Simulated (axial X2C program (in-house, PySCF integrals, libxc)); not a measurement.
**Outer orbitals of RfN⁺ at 1.895 Å, PBE0**

All values were computed with an axial X2C code built on PySCF integrals. Spin-free means the one-electron spin-free X2C Hamiltonian; two-component (2c) means X2C with spin–orbit coupling and atomic mean-field two-electron Coulomb and Gaunt terms, so the difference of the two also holds small scalar two-electron terms. Basis: Rf dyall-cv3z [15s16p12d9f4g], N dyall-av3z [7s7p3d2f] (cores contracted in-house); Gaussian nuclei, density fitting, unrestricted open shells. Masses: Rf 267 u (mass number), N 14.003 u.

The distance is close to the 2c PBE0 minimum; the highest filled and lowest empty levels are listed.

Spin-free orbitals, state M_S = 1, Λ = 1 (beyond evenly filled blocks: σα, π+α, π+β, π-α) (Löwdin shares):

```csv
symmetry,occupied,ε (eV),atomic character
σα,yes,-28.59,"86% Rf f, 9% N s"
φ-α,yes,-28.59,100% Rf f
φ+α,yes,-28.59,100% Rf f
φ+β,yes,-28.54,100% Rf f
φ-β,yes,-28.53,100% Rf f
δ+α,yes,-28.33,100% Rf f
δ-α,yes,-28.33,100% Rf f
σβ,yes,-28.30,"95% Rf f, 3% N s"
δ+β,yes,-28.29,100% Rf f
δ-β,yes,-28.26,100% Rf f
π-α,yes,-28.22,100% Rf f
π+α,yes,-28.22,100% Rf f
π+β,yes,-28.13,100% Rf f
π-β,yes,-28.09,100% Rf f
σα,yes,-25.97,"56% N s, 17% Rf f, 12% Rf d"
σβ,yes,-24.22,"62% N s, 13% Rf d, 9% Rf f"
π+α,yes,-14.47,"67% N p, 25% Rf d, 3% Rf f"
π-α,yes,-14.47,"67% N p, 25% Rf d, 3% Rf f"
σα,yes,-14.27,"67% N p, 13% Rf s, 8% Rf d"
σβ,yes,-13.22,"61% N p, 17% Rf s, 8% Rf d"
π+β,yes,-13.08,"59% N p, 34% Rf d, 3% Rf f"
σα,yes,-12.93,"46% Rf s, 30% Rf d, 13% N p"
π-β,no,-10.36,"51% N p, 43% Rf d"
σβ,no,-10.05,"44% Rf s, 29% Rf d, 15% N p"
δ-α,no,-8.82,"96% Rf d, 2% N d"
δ+α,no,-8.82,"96% Rf d, 2% N d"
```

Spinors with spin–orbit coupling (state Ω = 2):

```json
{"ω": "5/2", "occupied": "yes", "ε (eV)": "-30.11", "atomic character": "100% Rf f", "λ mixture": "87% φ, 13% δ"}
{"ω": "3/2", "occupied": "yes", "ε (eV)": "-29.88", "atomic character": "100% Rf f", "λ mixture": "72% δ, 28% π"}
{"ω": "1/2", "occupied": "yes", "ε (eV)": "-29.87", "atomic character": "97% Rf f", "λ mixture": "50% π, 50% σ"}
{"ω": "-3/2", "occupied": "yes", "ε (eV)": "-29.87", "atomic character": "100% Rf f", "λ mixture": "74% δ, 26% π"}
{"ω": "-1/2", "occupied": "yes", "ε (eV)": "-29.83", "atomic character": "99% Rf f", "λ mixture": "56% π, 44% σ"}
{"ω": "1/2", "occupied": "yes", "ε (eV)": "-27.31", "atomic character": "74% Rf f, 17% N s, 3% Rf d", "λ mixture": "57% σ, 43% π"}
{"ω": "7/2", "occupied": "yes", "ε (eV)": "-27.28", "atomic character": "100% Rf f", "λ mixture": "100% φ"}
{"ω": "-7/2", "occupied": "yes", "ε (eV)": "-27.23", "atomic character": "100% Rf f", "λ mixture": "100% φ"}
{"ω": "5/2", "occupied": "yes", "ε (eV)": "-27.04", "atomic character": "100% Rf f", "λ mixture": "87% δ, 13% φ"}
{"ω": "-1/2", "occupied": "yes", "ε (eV)": "-27.03", "atomic character": "93% Rf f, 4% N s", "λ mixture": "57% σ, 43% π"}
{"ω": "-5/2", "occupied": "yes", "ε (eV)": "-27.00", "atomic character": "100% Rf f", "λ mixture": "88% δ, 12% φ"}
{"ω": "3/2", "occupied": "yes", "ε (eV)": "-26.93", "atomic character": "100% Rf f", "λ mixture": "72% π, 28% δ"}
{"ω": "-3/2", "occupied": "yes", "ε (eV)": "-26.85", "atomic character": "100% Rf f", "λ mixture": "74% π, 26% δ"}
{"ω": "1/2", "occupied": "yes", "ε (eV)": "-25.76", "atomic character": "46% N s, 32% Rf f, 10% Rf d", "λ mixture": "92% σ, 8% π"}
{"ω": "-1/2", "occupied": "yes", "ε (eV)": "-24.18", "atomic character": "59% N s, 13% Rf d, 11% Rf f", "λ mixture": "98% σ, 2% π"}
{"ω": "-1/2", "occupied": "yes", "ε (eV)": "-14.62", "atomic character": "66% N p, 25% Rf d, 3% Rf f", "λ mixture": "98% π, 2% σ"}
{"ω": "3/2", "occupied": "yes", "ε (eV)": "-14.45", "atomic character": "67% N p, 25% Rf d, 3% Rf f", "λ mixture": "100% π"}
{"ω": "1/2", "occupied": "yes", "ε (eV)": "-14.34", "atomic character": "68% N p, 12% Rf s, 9% Rf d", "λ mixture": "98% σ, 2% π"}
{"ω": "1/2", "occupied": "yes", "ε (eV)": "-13.33", "atomic character": "44% N p, 31% Rf d, 15% Rf s", "λ mixture": "73% π, 27% σ"}
{"ω": "-1/2", "occupied": "yes", "ε (eV)": "-13.28", "atomic character": "62% N p, 17% Rf s, 8% Rf d", "λ mixture": "98% σ, 2% π"}
{"ω": "1/2", "occupied": "yes", "ε (eV)": "-12.85", "atomic character": "32% Rf s, 32% Rf d, 26% N p", "λ mixture": "74% σ, 26% π"}
{"ω": "-3/2", "occupied": "no", "ε (eV)": "-10.35", "atomic character": "49% N p, 45% Rf d", "λ mixture": "96% π, 4% δ"}
{"ω": "-1/2", "occupied": "no", "ε (eV)": "-10.10", "atomic character": "44% Rf s, 28% Rf d, 15% N p", "λ mixture": "98% σ, 2% π"}
{"ω": "-3/2", "occupied": "no", "ε (eV)": "-9.18", "atomic character": "93% Rf d, 3% N p", "λ mixture": "96% δ, 4% π"}
{"ω": "5/2", "occupied": "no", "ε (eV)": "-8.49", "atomic character": "96% Rf d, 2% N d", "λ mixture": "100% δ"}
```

Problem. How does the gap between the highest filled and lowest empty level change from the spin-free to the 2c table?

Solution. From 2.57 to 2.50 eV at PBE0, a change of -0.07 eV.

Mulliken charges and populations of the two-component result (they depend on the basis, above all on diffuse functions):

Rf 1.33 e (s 13.15 p 30.09 d 31.39 f 28.04 g 0.01), N -0.33 e (s 3.88 p 3.39 d 0.05 f 0.01). ⟨Lz⟩ = 1.01 ħ and ⟨Sz⟩ = 0.99 ħ (0.48 and 0.51 on the two atoms), which add up to Ω.

Density functionals use the spin component along the axis (collinear). Without a current term, density functionals place determinants with orbital angular momentum somewhat too high. The state is one determinant with fixed occupations, lowest in a PBE0 search at one distance only: followed along the bond, the spin-free determinant M_S = 1, Λ = 0 reaches 0.19 eV lower at PBE0, so the state shown is not the lowest. With several unpaired electrons one determinant need not be a pure state. A state of lower Ω lies just above, and one determinant can place such states too high, so the state shown need not be the lowest. The search has Ω = 0 only 0.00 eV up. Open-shell Ω = 0 determinants with evenly filled partner blocks cannot be reached by this program, so the Ω shown need not be the lowest component. The determinant is spin-polarised beyond a pure state at some levels (its spin-free form has ⟨S²⟩ too high), which makes Re and μ there less reliable.

Cost: 3 timed runs behind this (inputs of 2 atoms) took 7.7 to 89 s of wall time each, on one thread of Arm Neoverse V1. The hosts were shared with other jobs, which can slow a run.
